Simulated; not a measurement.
Question: The mean radii <r> (bohr) of the occupied orbitals of an atom or ion are listed with their occupations. All-electron calculation, scalar-relativistic Kohn-Sham, BLYP, spin-polarised, spherical densities, finite nucleus; Fermi nuclear charge, rms radius of each element as measured or else 0.836 A^(1/3) + 0.57 fm. Program: a radial shooting solver on a logarithmic mesh with Libxc functionals.

| orbital | occ. | <r> |
|---|---|---|
| 1s | 2 | 0.01180 |
| 2s | 2 | 0.04918 |
| 2p | 6 | 0.04705 |
| 3s | 2 | 0.1218 |
| 3p | 6 | 0.1256 |

Name the element and its charge. Open shells, if any, are filled with parallel spins first.

Answer: Z = 101, mendelevium, charge +83: Md83+ in [Ar]. The 1s radius gives Z: for a bare nucleus <r> = (2 gamma + 1)/(2Z) with gamma = sqrt(1 - (Z/c)^2), 0.01164 bohr for Z = 101, and screening makes it slightly larger (0.01180 here). The occupations add up to 18, and the charge is Z minus that.

Run time: the calculation behind this took 0.14 s of wall time on one thread (processor not recorded).
